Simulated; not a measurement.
Geometry optimisation, DFT PBE-D3(BJ), scalar-relativistic, plane waves, PAW.

Input:

```yaml
crystal:
  lattice:
    - [7.53, 0.0, 0.0]
    - [-3.765, 6.521171, 0.0]
    - [0.0, 0.0, 12.0]
  atoms:
    - { symbol: B, position: [0.0, 0.0, 0.08333333] }
    - { symbol: "N", position: [0.22222222, 0.11111112, 0.08333333] }
    - { symbol: B, position: [1.0e-08, 0.33333335, 0.08333333] }
    - { symbol: "N", position: [0.22222223, 0.44444446, 0.08333333] }
    - { symbol: B, position: [1.0e-08, 0.6666667, 0.08333333] }
    - { symbol: "N", position: [0.22222224, 0.77777781, 0.08333333] }
    - { symbol: B, position: [0.33333333, 0.0, 0.08333333] }
    - { symbol: "N", position: [0.55555556, 0.11111112, 0.08333333] }
    - { symbol: B, position: [0.33333334, 0.33333335, 0.08333333] }
    - { symbol: "N", position: [0.55555557, 0.44444446, 0.08333333] }
    - { symbol: B, position: [0.33333335, 0.6666667, 0.08333333] }
    - { symbol: "N", position: [0.55555557, 0.77777781, 0.08333333] }
    - { symbol: B, position: [0.66666667, 0.0, 0.08333333] }
    - { symbol: "N", position: [0.88888889, 0.11111112, 0.08333333] }
    - { symbol: B, position: [0.66666667, 0.33333335, 0.08333333] }
    - { symbol: "N", position: [0.8888889, 0.44444446, 0.08333333] }
    - { symbol: B, position: [0.66666668, 0.6666667, 0.08333333] }
    - { symbol: "N", position: [0.88888891, 0.77777781, 0.08333333] }
    - { symbol: "N", position: [0.37037038, 0.40740743, 0.21] }
    - { symbol: H, position: [0.03703705, 0.40740743, 0.1725] }
basis:
  ecutwfc: 420.0
kpoints:
  mp_grid: { grid: [2, 2, 1] }
hamiltonian:
  xc: pbe
  dispersion: d3bj
scf:
  occupations: { method: fermi_dirac, width: 0.02 }
  lower_state_search: "off"
relax:
  f_tol: 0.03
  max_steps: 60
  adjacent_minimum: "off"
```

Launched with:

```bash
$ dft run input.yaml --threads 1 --pin off --max-ram 3072MiB --backend cpu --events-out ev --progress --plain --runs-dir out
```

Question: Where does it end, and by what steps?

Answer: The forces met the threshold. Limits of this set-up: slab without dipole correction, open-shell adsorbate without spin. After 21 steps the energy has fallen by 2.782 eV; H20 moved furthest, 0.97 Å.

```
step  energy less start (eV)  largest force component (eV/Å)  accepted
   0                  0.0000                           3.442       yes
   1                 -1.2261                           1.925       yes
   2                 -1.9167                           1.329       yes
   3                 -2.3632                           0.988       yes
   4                 -2.4968                           0.819       yes
   5                 -2.4902                           0.733        no
   6                 -2.5882                           0.154       yes
   7                 -2.5903                           0.172       yes
   8                 -2.5958                           0.111       yes
   9                 -2.5976                           0.153       yes
  10                 -2.6025                           0.119       yes
  11                 -2.6351                           0.543       yes
  12                 -2.6652                           0.797       yes
  13                 -2.7196                           0.625       yes
  14                 -2.7516                           0.531       yes
  15                 -2.7636                           0.449       yes
  16                 -2.7799                           0.199       yes
  17                 -2.7815                           0.036       yes
  18                 -2.7814                           0.058        no
  19                 -2.7815                           0.036       yes
  20                 -2.7814                           0.060        no
  21                 -2.7819                           0.022       yes
```

```xyz
20
Lattice="7.5300 0.0000 0.0000 -3.7650 6.5212 0.0000 0.0000 0.0000 12.0000" Properties=species:S:1:pos:R:3
B -0.033 0.012 0.764
N 1.247 0.673 0.630
B -1.246 2.162 1.635
N 0.083 2.975 1.201
B -2.527 4.343 0.944
N -1.259 5.076 0.873
B 2.502 0.008 0.821
N 3.738 0.767 1.025
B 1.237 2.065 0.933
N 2.448 2.968 1.050
B 0.010 4.430 0.927
N 1.242 5.150 0.790
B 5.033 0.078 0.929
N 6.288 0.755 0.995
B 3.779 2.204 1.144
N 4.996 2.937 1.209
B 2.484 4.435 0.840
N 3.747 5.075 0.759
N 1.305 2.759 2.266
H -1.190 2.088 2.856
```

The run took 2.8 min on 1 thread of Arm Neoverse V1, with other jobs on the host, peak memory 0.67 GiB.
